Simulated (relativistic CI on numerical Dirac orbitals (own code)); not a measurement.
**Charge states of nobelium**

Computed by Dirac-Coulomb-Breit CI, separate exchange-only KLI orbitals for each configuration, a model potential for QED, valence Slater integrals scaled by 0.9 (own radial code, finite nucleus).

Each species is treated in one configuration, given outside its closed core. Radial values are for the open shell of highest l, unscaled and averaged over j; ζ includes the Breit term. Labels give the leading LS character, summed over repeated terms.

```
  Ion  Configuration  Its lowest level  LS weight (%)       Next level    E (cm⁻¹)   ζ (cm⁻¹)  F² (cm⁻¹)  F⁴ (cm⁻¹)
No74+           3d10              1S_0            100                                                              
No75+            3d9            2D_5/2            100           2D_3/2  2.4845e+06     991900                      
No76+            3d8              3F_4             82    J = 2 (mixed)      110990  1.005e+06     877300     566200
No77+            3d7            4F_9/2             51  J = 3/2 (mixed)      163890  1.018e+06     882600     569800
No78+            3d6     J = 4 (mixed)             43    J = 2 (mixed)      107370  1.032e+06     887900     573400
No79+            3d5   J = 5/2 (mixed)             29  J = 5/2 (mixed)  2.4551e+06  1.045e+06     893200     577000
No80+            3d4              3P_0             62             5D_1  2.5371e+06  1.059e+06     898500     580600
No81+            3d3   J = 3/2 (mixed)             44           4F_5/2  2.5735e+06  1.073e+06     903700     584100
No82+            3d2              3F_2             69             3P_0      287830  1.087e+06     909000     587700
No83+             3d            2D_3/2            100           2D_5/2  2.7575e+06  1.101e+06                      
No84+        3s2.3p6              1S_0            100                                                              
No85+        3s2.3p5           2P°_3/2            100          2P°_1/2  1.4131e+07  9.421e+06                      
No86+        3s2.3p4              3P_2             67             1S_0      234820  9.496e+06     782600           
No87+        3s2.3p3   J = 3/2 (mixed)             50          4S°_3/2  1.4176e+07  9.572e+06     785200           
No88+        3s2.3p2              3P_0             67             3P_1  1.4304e+07  9.648e+06     787800           
No89+         3s2.3p           2P°_1/2            100          2P°_3/2  1.4586e+07  9.725e+06                      
No90+            3s2              1S_0            100                                                              
No91+             3s            2S_1/2            100                                                              
No92+        2s2.2p6              1S_0            100                                                              
No93+        2s2.2p5           2P°_3/2            100          2P°_1/2  5.3379e+07   3.56e+07                      
No94+        2s2.2p4              3P_2             67             1S_0      767910  3.597e+07  2.027e+06           
No95+        2s2.2p3   J = 3/2 (mixed)             50          4S°_3/2  5.3907e+07  3.635e+07  2.037e+06           
No96+        2s2.2p2              3P_0             67             3P_1  5.4409e+07  3.673e+07  2.048e+06           
No97+         2s2.2p                 ?              ?                ?           ?          ?          ?          ?
```

Problem. Fill in the row of No97+.

Solution. Its lowest level 2P°_1/2; LS weight (%) 100; Next level 2P°_3/2; E (cm⁻¹) 5.5642e+07; ζ (cm⁻¹) 3.711e+07.

Run times: 24 timed runs behind this took 0.05 to 0.09 s of wall time each (median 0.07 s), on one thread (processor not recorded).
